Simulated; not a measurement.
Values are calculated unless marked as measured or tabulated.
Pu+, configuration [Rn] 5f6 7s1. Code: a radial shooting solver on a logarithmic mesh with Libxc functionals. Model: Dirac Kohn-Sham, BLYP, spin-unpolarised, spherical densities, point nucleus; open shells are shared between the two j in proportion to 2j + 1; speed of light set to 685.18 atomic units (5 times the physical value, a model run).

Unscreened Slater integrals over Kohn-Sham orbitals (eV). Large and small components are both included. Empty in this configuration: 6d3/2.

| integral | value |
|---|---|
| F0(7s1/2,7s1/2) | 5.6653 |
| F0(7s1/2,5f7/2) | 7.2352 |
| G3(7s1/2,5f7/2) | 0.32823 |
| F0(7s1/2,5f5/2) | 7.2358 |
| G3(7s1/2,5f5/2) | 0.32756 |
| F0(7s1/2,6p3/2) | 6.9866 |
| G1(7s1/2,6p3/2) | 0.51027 |
| F0(7s1/2,6d3/2) | 6.4764 |
| G2(7s1/2,6d3/2) | 1.9568 |
| F0(5f7/2,5f7/2) | 19.806 |
| F2(5f7/2,5f7/2) | 9.7477 |
| F4(5f7/2,5f7/2) | 6.3285 |
| F6(5f7/2,5f7/2) | 4.6329 |
| F0(5f7/2,5f5/2) | 19.818 |
| F2(5f7/2,5f5/2) | 9.7538 |
| F4(5f7/2,5f5/2) | 6.3327 |
| G2(5f7/2,5f5/2) | 9.7534 |
| G4(5f7/2,5f5/2) | 6.3325 |
| G6(5f7/2,5f5/2) | 4.6359 |
| F0(5f7/2,6p3/2) | 14.989 |
| F2(5f7/2,6p3/2) | 6.3248 |
| G2(5f7/2,6p3/2) | 3.9235 |
| G4(5f7/2,6p3/2) | 2.9158 |
| F0(5f7/2,6d3/2) | 10.590 |
| F2(5f7/2,6d3/2) | 3.1996 |
| G3(5f7/2,6d3/2) | 1.3228 |
| G5(5f7/2,6d3/2) | 0.99181 |
| F0(5f5/2,5f5/2) | 19.829 |
| F2(5f5/2,5f5/2) | 9.7599 |
| F4(5f5/2,5f5/2) | 6.3369 |
| F0(5f5/2,6p3/2) | 14.993 |
| F2(5f5/2,6p3/2) | 6.3225 |
| G2(5f5/2,6p3/2) | 3.9168 |
| G4(5f5/2,6p3/2) | 2.9116 |
| F0(5f5/2,6d3/2) | 10.591 |
| F2(5f5/2,6d3/2) | 3.1966 |
| G1(5f5/2,6d3/2) | 1.7752 |
| G3(5f5/2,6d3/2) | 1.3193 |
| F0(6p3/2,6p3/2) | 13.062 |
| F2(6p3/2,6p3/2) | 7.1329 |
| F0(6p3/2,6d3/2) | 9.9405 |
| F2(6p3/2,6d3/2) | 4.6513 |
| G1(6p3/2,6d3/2) | 5.2204 |
| G3(6p3/2,6d3/2) | 3.2308 |
| F0(6d3/2,6d3/2) | 8.3926 |
| F2(6d3/2,6d3/2) | 4.3480 |

Timing: the run behind this took 0.22 s (wall time) on one thread (processor not recorded).
